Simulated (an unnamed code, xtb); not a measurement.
# Relative energy of two isomers of C2HOSn+

We compare I, `C#C[O+]=[Sn]`, a singlet, with II, `O[C+]=[C]=[Sn]`, a singlet. Both are isolated ions in the gas phase, relaxed with PBE0-D3(BJ)/def2-SVP; the shapes shown needn't be the lowest conformers.

I (Å):

```xyz
5

C     0.0000    0.0000   -1.4118
C     0.0000    0.0000   -0.1973
O     0.0000    0.0000    1.0745
Sn    0.0000    0.0000    3.0230
H     0.0000    0.0000   -2.4884
```

II (Å):

```xyz
5

C     0.1086    0.1203   -0.4596
C     0.7528   -0.4473    0.4341
O    -0.6067    0.7199   -1.3032
Sn    1.7079   -1.3382    1.9986
H    -0.2669    0.7065   -2.2169
```

Quicker runs give these differences E(II) − E(I): GFN2-xTB +0.182 eV; HF/STO-3G +0.470 eV (at GFN2-xTB geometries); r2SCAN-D4/def2-SVP −0.083 eV (at GFN2-xTB geometries).

**Question.** Estimate E(II) − E(I) at the level CCSD(T)/def2-TZVPP.

**Answer.** Calculated at CCSD(T)/def2-TZVPP: E(II) − E(I) = −0.202 eV, so structure II lies lower.

The same difference at several levels:

```csv
level,geometry,E(II) − E(I) (eV),departure from the last row (eV),"job, with rough time for the two"
GFN2-xTB,GFN2-xTB,+0.182,+0.384,optimisation
HF/STO-3G,GFN2-xTB,+0.470,+0.672,"single point, 2.9 s"
r2SCAN-D4/def2-SVP,GFN2-xTB,−0.083,+0.119,"single point, 5.5 s"
PBE0-D3(BJ)/def2-SVP,PBE0-D3(BJ)/def2-SVP,−0.167,+0.035,"optimisation, 76 s"
HF/def2-TZVPP,PBE0-D3(BJ)/def2-SVP,−0.291,−0.089,part of the CCSD(T) run
MP2/def2-TZVPP,PBE0-D3(BJ)/def2-SVP,−0.231,−0.029,part of the CCSD(T) run
CCSD(T)/def2-TZVPP,PBE0-D3(BJ)/def2-SVP,−0.202,,"single point, 2.5 min"
```

As drawn, II has 1 C=C, 1 C=Sn, 1 O–H in place of 1 C≡C, 1 O=Sn, 1 C–H.

GFN2-xTB, HF/STO-3G put the two in the other order. The largest departure from CCSD(T)/def2-TZVPP is that of HF/STO-3G, 0.672 eV.

With harmonic frequencies from PBE0-D3(BJ)/def2-SVP (ideal gas, rigid rotor, one conformer each, 298.15 K, 1 atm): the zero-point term adds +0.010 eV; ΔH is −0.187 and ΔG −0.237 eV.

The T1 diagnostic of structure I is large, so the coupled-cluster value is less sure. The correlated steps freeze 7 core orbitals; the filled d shell of Sn is correlated, in a basis made for valence electrons. Atoms past krypton carry core potentials in the def2 sets, other sets are all-electron and non-relativistic, and no spin–orbit term is included. Mirror images aren't counted in ΔG. Run with the unnamed code, xtb 6.7.1; the last row on 1 thread of Intel(R) Xeon(R) Processor @ 2.50GHz (Skylake/Cascade Lake) on a shared host.

Wall time of the runs with 5 atoms in the input: unnamed code (10 runs), 1.4 s to 2.2 min each. They ran on one thread of Intel Xeon at 2.5 GHz (Skylake/Cascade Lake). Each time covers all that its run computed. The machines were shared, and the unnamed code was a development build.
